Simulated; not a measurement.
Computed with an electronic-structure code.

CH4BBrO (`COBBr`) at its PBE0-D4/def2-TZVP geometry, where that method's forces vanish. The species carries charge 0 and has multiplicity 1.

| atom | x (Å) | y (Å) | z (Å) |
| --- | --- | --- | --- |
| C1 | 0.661 | -0.563 | 0.749 |
| O2 | -0.322 | -0.526 | -0.272 |
| B3 | -0.723 | 0.618 | -0.820 |
| Br4 | -2.061 | 0.545 | -2.194 |
| H5 | 1.501 | -1.165 | 0.400 |
| H6 | 1.009 | 0.441 | 1.003 |
| H7 | 0.227 | -1.035 | 1.631 |
| H8 | -0.292 | 1.685 | -0.498 |

Question: For each bond, give half the difference of the two atoms' forces along it (eV/Å; positive pushes the atoms apart) under PBE-D4, r2SCAN-D4, B3LYP-D4, ωB97M-V in def2-TZVPP. (Estimate.)

Answer: The calculation gave: 
| bond | length (Å) | PBE-D4 | r2SCAN-D4 | B3LYP-D4 | ωB97M-V |
| --- | --- | --- | --- | --- | --- |
| C1–O2 | 1.417 | 0.23 | 0.29 | 0.30 | 0.27 |
| C1–H5 | 1.091 | 0.08 | -0.07 | -0.10 | -0.11 |
| C1–H6 | 1.093 | 0.07 | -0.07 | -0.08 | -0.10 |
| C1–H7 | 1.091 | 0.08 | -0.07 | -0.10 | -0.11 |
| O2–B3 | 1.331 | 0.35 | 0.11 | 0.00 | 0.07 |
| B3–Br4 | 1.919 | 0.02 | 0.05 | 0.18 | 0.06 |
| B3–H8 | 1.195 | -0.05 | -0.12 | -0.18 | -0.19 |

B3LYP here is the variant with VWN-RPA as its local correlation; programs differ in this.

Wall-clock times of runs on this molecule (8 atoms): PBE-D4/def2-TZVPP single point, 1.1 s; PBE0-D4/def2-TZVPP single point, 1.4 s; r2SCAN-D4/def2-TZVPP single point, 2.1 s; B97M-V/def2-TZVPP single point, 3.9 s; PBE0-D4/def2-TZVP relaxation, 11 s; PBE0-D4/def2-TZVP vibrational analysis, 51 s. They ran on 2 threads (processor not recorded). The program was a development build.
